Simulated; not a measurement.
The numbers below are computed, except where a source is named.
Ru3+, configuration [Kr] 4d5. Code: a radial shooting solver on a logarithmic mesh with Libxc functionals. Model: scalar-relativistic Kohn-Sham, BLYP, spin-unpolarised, spherical densities, finite nucleus; Fermi nuclear charge, rms radius 4.4809 fm.

X-ray form factor f0, the Fourier transform of the density (f0(0) = 41):

sin(theta)/lambda (1/angstrom)  f0 (electrons)
0.05                                    40.520
0.1                                     39.168
0.15                                    37.170
0.2                                     34.811
0.25                                    32.350
0.3                                     29.978
0.4                                     25.884
0.5                                     22.768
0.6                                     20.415
0.8                                     16.888
1                                       13.945
1.25                                    10.817
1.5                                      8.516
2                                        6.097

Run time: the calculation behind this took 0.16 s of wall time on one thread of Arm Neoverse N1. The host was shared, so the time is rough.
